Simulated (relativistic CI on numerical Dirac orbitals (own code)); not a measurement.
## Level scheme of Db11+

Computed by Dirac-Coulomb-Breit CI, separate exchange-only KLI orbitals for each configuration, model QED (radiative potential, 1s self-energy scaled to tabulated hydrogen-like ionisation energies), unscaled Slater integrals (own radial code, finite nucleus).

Configurations in the expansion (outside the closed core [Xe] 4f14 5d10): 5f⁸6s²6p⁶, 5f¹⁰6s²6p⁴, 5f⁹6s²6p⁵, 5f¹⁰6s6p⁵, 5f¹⁰6p⁶, 5f⁹6s6p⁶, 5f⁷6s²6p⁶6d, 5f⁶6s²6p⁶7s², 5f⁸6s6p⁶7s, 5f⁸6p⁶7s². Levels of other configurations are missing.

```
No.  Configuration  Term   J  E (cm⁻¹)   %  Landé g          jj configuration (%)
  1     5f¹⁰6s²6p⁴    ⁷K  10       0.0  52    1.239          5f7/2^4 6p3/2^2 (83)
  2     5f¹⁰6s²6p⁴    ⁵K   9   11937.3  39    1.240          5f7/2^4 6p3/2^2 (76)
  3     5f¹⁰6s²6p⁴    ⁵I   8   14704.1  49    1.224          5f7/2^4 6p3/2^2 (80)
  4     5f¹⁰6s²6p⁴    ⁵H   7   15679.8  39    1.208          5f7/2^4 6p3/2^2 (88)
  5     5f¹⁰6s²6p⁴    ⁵G   6   24498.4  29    1.212          5f7/2^4 6p3/2^2 (83)
  6     5f¹⁰6s²6p⁴    ³P   0   25217.8  61                   5f7/2^4 6p3/2^2 (96)
  7     5f¹⁰6s²6p⁴    ³D   3   27433.5  26    1.280          5f7/2^4 6p3/2^2 (92)
  8     5f¹⁰6s²6p⁴    ³F   4   27928.6  27    1.283          5f7/2^4 6p3/2^2 (91)
  9     5f¹⁰6s²6p⁴    ⁵H   7   28437.3  36    1.263          5f7/2^4 6p3/2^2 (78)
 10     5f¹⁰6s²6p⁴    ⁵I   8   28629.4  35    1.225          5f7/2^4 6p3/2^2 (76)
 11     5f¹⁰6s²6p⁴    ⁵G   6   30806.8  31    1.243          5f7/2^4 6p3/2^2 (72)
 12     5f¹⁰6s²6p⁴    ⁷K   9   31558.3  37    1.188  5f5/2^5 5f7/2^5 6p3/2^2 (81)
 13     5f¹⁰6s²6p⁴    ³G   5   33670.1  28    1.207          5f7/2^4 6p3/2^2 (83)
 14     5f¹⁰6s²6p⁴    ⁵H   7   33742.3  24    1.219          5f7/2^4 6p3/2^2 (46)
 15     5f¹⁰6s²6p⁴    ⁵I   8   34690.4  28    1.217  5f5/2^5 5f7/2^5 6p3/2^2 (66)
 16     5f¹⁰6s²6p⁴    ⁵G   6   36065.2  31    1.257          5f7/2^4 6p3/2^2 (68)
 17     5f¹⁰6s²6p⁴    ⁵F   5   38164.2  21    1.255          5f7/2^4 6p3/2^2 (62)
 18     5f¹⁰6s²6p⁴    ⁵D   4   38782.9  21    1.300          5f7/2^4 6p3/2^2 (73)
 19     5f¹⁰6s²6p⁴    ³H   6   38823.2  25    1.223          5f7/2^4 6p3/2^2 (62)
 20     5f¹⁰6s²6p⁴    ³D   3   40252.8  18    1.099          5f7/2^4 6p3/2^2 (81)
 21     5f¹⁰6s²6p⁴    ³P   1   40264.8  26    1.263          5f7/2^4 6p3/2^2 (90)
 22     5f¹⁰6s²6p⁴    ⁵I   7   40557.2  29    1.172  5f5/2^5 5f7/2^5 6p3/2^2 (66)
 23     5f¹⁰6s²6p⁴    ³F   4   41026.8  24    1.136          5f7/2^4 6p3/2^2 (73)
 24     5f¹⁰6s²6p⁴    ⁵I   8   41557.8  29    1.188          5f7/2^4 6p3/2^2 (47)
 25     5f¹⁰6s²6p⁴    ⁵H   6   42594.3  16    1.155  5f5/2^5 5f7/2^5 6p3/2^2 (60)
 26     5f¹⁰6s²6p⁴    ⁷H   5   44559.7  18    1.229  5f5/2^5 5f7/2^5 6p3/2^2 (56)
 27     5f¹⁰6s²6p⁴    ³F   4   44831.2  16    1.212          5f7/2^4 6p3/2^2 (52)
 28     5f¹⁰6s²6p⁴    ³D   2   44835.5  19    1.367          5f7/2^4 6p3/2^2 (82)
 29     5f¹⁰6s²6p⁴    ⁵L  10   45630.3  30    1.148  5f5/2^5 5f7/2^5 6p3/2^2 (75)
 30     5f¹⁰6s²6p⁴    ³D   2   46275.2  19    1.164          5f7/2^4 6p3/2^2 (69)
 31     5f¹⁰6s²6p⁴    ⁵F   4   46296.2  16    1.309          5f7/2^4 6p3/2^2 (49)
 32     5f¹⁰6s²6p⁴    ³F   3   46452.7  14    1.017          5f7/2^4 6p3/2^2 (63)
 33     5f¹⁰6s²6p⁴    ³G   5   48189.8  22    1.229          5f7/2^4 6p3/2^2 (55)
 34     5f¹⁰6s²6p⁴    ⁷G   7   48372.0  36    1.291  5f5/2^5 5f7/2^5 6p3/2^2 (76)
 35     5f¹⁰6s²6p⁴    ³H   6   48972.0  22    1.192          5f7/2^4 6p3/2^2 (61)
 36     5f¹⁰6s²6p⁴    ⁵G   6   49938.5  22    1.167  5f5/2^5 5f7/2^5 6p3/2^2 (72)
 37     5f¹⁰6s²6p⁴    ⁵K   9   50008.1  29    1.138  5f5/2^5 5f7/2^5 6p3/2^2 (80)
 38     5f¹⁰6s²6p⁴    ⁵D   4   50065.9  18    1.322  5f5/2^5 5f7/2^5 6p3/2^2 (49)
 39     5f¹⁰6s²6p⁴    ⁵H   5   50446.1  18    1.146  5f5/2^5 5f7/2^5 6p3/2^2 (57)
 40     5f¹⁰6s²6p⁴    ⁵G   2   50919.9  21    0.771          5f7/2^4 6p3/2^2 (56)
 41     5f¹⁰6s²6p⁴    ⁵D   3   51118.1  18    1.183          5f7/2^4 6p3/2^2 (48)
 42     5f¹⁰6s²6p⁴    ⁵G   5   53253.6  19    1.257  5f5/2^5 5f7/2^5 6p3/2^2 (68)
 43     5f¹⁰6s²6p⁴    ⁵I   8   53826.5  26    1.190  5f5/2^5 5f7/2^5 6p3/2^2 (77)
 44     5f¹⁰6s²6p⁴    ⁵I   7   54283.6  19    1.131  5f5/2^5 5f7/2^5 6p3/2^2 (85)
 45     5f¹⁰6s²6p⁴    ³P   1   54341.4  27    1.811  5f5/2^5 5f7/2^5 6p3/2^2 (91)
 46     5f¹⁰6s²6p⁴    ³G   5   55494.8  21    1.112  5f5/2^5 5f7/2^5 6p3/2^2 (55)
 47     5f¹⁰6s²6p⁴    ⁵D   2   55863.7  19    1.177  5f5/2^5 5f7/2^5 6p3/2^2 (64)
 48     5f¹⁰6s²6p⁴    ³K   8   55944.0  26    1.125  5f5/2^5 5f7/2^5 6p3/2^2 (74)
 49     5f¹⁰6s²6p⁴    ⁵D   3   55986.9  18    1.341  5f5/2^5 5f7/2^5 6p3/2^2 (63)
 50     5f¹⁰6s²6p⁴    ⁷G   6   56136.4  18    1.206  5f5/2^5 5f7/2^5 6p3/2^2 (77)
 51     5f¹⁰6s²6p⁴    ³H   4   56252.2  16    1.089  5f5/2^5 5f7/2^5 6p3/2^2 (67)
 52     5f¹⁰6s²6p⁴    ⁵H   7   56550.0  20    1.191  5f5/2^5 5f7/2^5 6p3/2^2 (73)
 53     5f¹⁰6s²6p⁴    ³H   6   56787.4  18    1.117  5f5/2^5 5f7/2^5 6p3/2^2 (70)
 54     5f¹⁰6s²6p⁴    ⁵M  11   56881.7  60    1.142  5f5/2^5 5f7/2^5 6p3/2^2 (98)
 55     5f¹⁰6s²6p⁴    ⁵F   3   57051.4  12    1.172  5f5/2^5 5f7/2^5 6p3/2^2 (72)
 56     5f¹⁰6s²6p⁴    ³P   2   57975.3  22    1.353  5f5/2^5 5f7/2^5 6p3/2^2 (62)
 57     5f¹⁰6s²6p⁴    ³D   2   58448.3  23    1.282  5f5/2^5 5f7/2^5 6p3/2^2 (46)
 58     5f¹⁰6s²6p⁴    ³G   5   58723.3  23    1.210  5f5/2^5 5f7/2^5 6p3/2^2 (52)
 59     5f¹⁰6s²6p⁴    ⁵F   3   59210.7  14    1.253  5f5/2^5 5f7/2^5 6p3/2^2 (83)
 60     5f¹⁰6s²6p⁴    ³F   4   59380.0  19    1.124  5f5/2^5 5f7/2^5 6p3/2^2 (56)
 61     5f¹⁰6s²6p⁴    ³K   7   60401.7  17    1.099  5f5/2^5 5f7/2^5 6p3/2^2 (85)
 62     5f¹⁰6s²6p⁴    ³P   0   61126.7  40                   5f7/2^4 6p3/2^2 (54)
 63     5f¹⁰6s²6p⁴    ³M  10   61169.0  43    1.125  5f5/2^5 5f7/2^5 6p3/2^2 (93)
 64     5f¹⁰6s²6p⁴    ³F   4   61378.8  23    1.197  5f5/2^5 5f7/2^5 6p3/2^2 (72)
 65     5f¹⁰6s²6p⁴    ⁵F   3   61436.0  18    1.129  5f5/2^5 5f7/2^5 6p3/2^2 (69)
 66     5f¹⁰6s²6p⁴    ⁵G   5   62040.0  22    1.140  5f5/2^5 5f7/2^5 6p3/2^2 (79)
 67     5f¹⁰6s²6p⁴    ⁵G   6   62126.3  19    1.151  5f5/2^5 5f7/2^5 6p3/2^2 (79)
 68     5f¹⁰6s²6p⁴    ⁵F   4   62139.8  15    1.148  5f5/2^5 5f7/2^5 6p3/2^2 (58)
 69     5f¹⁰6s²6p⁴    ³D   1   62548.8  24    0.959          5f7/2^4 6p3/2^2 (47)
 70     5f¹⁰6s²6p⁴    ⁵G   6   63598.8  12    1.115  5f5/2^5 5f7/2^5 6p3/2^2 (76)
```

Energies count from the lowest computed level. Filled j subshells are mostly left out of the jj labels.

The mean weight of the leading LS term, summed over parents, in these 70 levels is 25 %, and that of the leading jj configuration (from the same eigenvectors) 70 %, so jj coupling describes them better and the LS labels are nominal.

At this charge energies of transitions that change n are usually good to better than 1 %, and those within a shell (Δn = 0) to a few per cent. Terms inside the open d or f shell come out 10 to 20 % too wide with unscaled integrals. Levels and lines within the n = 5 or 6 shells can be off by up to 10 % or somewhat more, and those that change n by about 2 %, since core polarisation is missing. The computed lowest level isn't the tabulated ground level, which NIST ASD gives as 5f8 7F6.

LS names give the leading component of a level, which can be under half, so a name can repeat, a term be missing and a line seem to break the LS rules.

Cost: the calculation behind this took 18 s on one thread (processor not recorded).
